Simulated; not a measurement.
Consider the redistribution: `O[SiH2][SeH]` + `[CH3][Al]([NH2])[OH]` → `N[SiH2][SeH]` + `[CH3][Al]([OH])[OH]`.

Isolated molecules relaxed with PBE0-D4/def2-TZVP; ΔE leaves out vibrations. CCSD(T)/CBS adds triple-zeta CCSD(T) − MP2 to the extrapolated MP2 energy (def2 sets, frozen cores). Functionals use def2-TZVPP. For Se outer-core shells are correlated without core-valence functions, which leaves a few kJ/mol of doubt a bond. Scalar relativity is left out up to krypton. One conformer a species, not always the lowest.

`O[SiH2][SeH]`:

Cartesian coordinates in Å:
```
O 1.080 1.076 -0.581
Si 0.388 -0.365 -0.209
Se -0.889 -0.299 1.681
H 0.527 1.858 -0.545
H -0.492 -0.854 -1.299
H 1.515 -1.287 0.041
H -2.129 -0.130 0.913
```

`[CH3][Al]([NH2])[OH]`:

Z-matrix (Å, degrees):
```
C
Al 1 1.941
H 1 1.094 2 111.0
H 1 1.094 2 110.9 3 -118.4
H 1 1.093 2 112.4 3 120.9
N 2 1.771 1 121.8 3 -125.2
O 2 1.701 1 118.1 3 54.9
H 6 1.007 2 123.8 1 0.2
H 6 1.006 2 126.3 1 -179.7
H 7 0.955 2 124.7 1 179.5
```

`N[SiH2][SeH]`:

Z-matrix (Å, degrees):
```
Si
Se 1 2.293
N 1 1.711 2 117.9
H 1 1.482 2 101.7 3 -119.9
H 1 1.482 2 109.2 3 121.1
H 2 1.469 1 93.5 3 -67.4
H 3 1.008 1 119.2 2 85.2
H 3 1.008 1 120.2 2 -57.6
```

`[CH3][Al]([OH])[OH]`:

Cartesian coordinates in Å:
```
C 1.125 -0.742 0.697
Al -0.303 0.209 -0.195
O -1.888 0.028 0.388
O 0.066 1.190 -1.529
H 0.984 -1.823 0.616
H 2.100 -0.495 0.272
H 1.146 -0.506 1.765
H -2.665 0.445 0.024
H -0.566 1.695 -2.037
```

| level | ΔE (kcal/mol) | difference from CCSD(T)/CBS |
| --- | --- | --- |
| LDA (SPW92) | -2.5 | -0.4 |
| revPBE-D4 | -2.7 | -0.6 |
| BLYP-D4 | -2.6 | -0.5 |
| B97M-V | -1.9 | 0.2 |
| PBE0-D4 | -2.4 | -0.3 |
| CAM-B3LYP-D4 | -2.2 | -0.1 |
| ωB97M-V | -2.2 | -0.1 |
| B2PLYP | -2.3 | -0.2 |
| r2SCANh | -2.2 | -0.1 |
| r2SCAN0 | -2.2 | -0.1 |
| SCS-MP2/def2-TZVPP | -2.2 | -0.1 |
| CCSD/def2-TZVPP | -2.1 | 0.0 |
| CCSD(T)/def2-TZVPP | -2.2 | -0.1 |
| MP2/def2-QZVPP | -2.4 | -0.3 |
| HF/CBS(def2) | -1.5 | 0.6 |
| MP2/CBS(def2) | -2.4 | -0.3 |
| CCSD(T)/CBS | -2.1 | 0 |

Largest T1 diagnostic among the species: 0.012.

At CCSD(T), def2-SVP lies −1.5 kcal/mol from the extrapolated value and def2-TZVPP −0.1 kcal/mol. Leaving LDA and LC-ωPBE aside and taking each functional with its dispersion term where it has one, the values spread over 0.8 kcal/mol, from revPBE-D4 to B97M-V.

CCSD(T)/CBS has its own doubt, a few kJ/mol and more with outer-core shells, so smaller differences from it don't rank the levels.

Wall times of runs on species here (7 to 10 atoms): revPBE-D4/def2-TZVPP single point (4 runs), 1.1 to 2.4 s each; PBE-D4/def2-TZVPP single point (4 runs), 1.4 to 2.8 s each; CCSD(T)/def2-SVP single point (4 runs), 1.5 to 4.1 s each; B97M-V/def2-TZVPP single point (4 runs), 5.5 to 11 s each; MP2/def2-QZVPP single point (4 runs), 9 to 23 s each; PBE0-D4/def2-TZVP vibrational analysis (4 runs), 60 s to 2.2 min each. They ran on 2 to 4 threads of Arm Neoverse V1 (where recorded). Some hosts were shared, and the program was a development build.
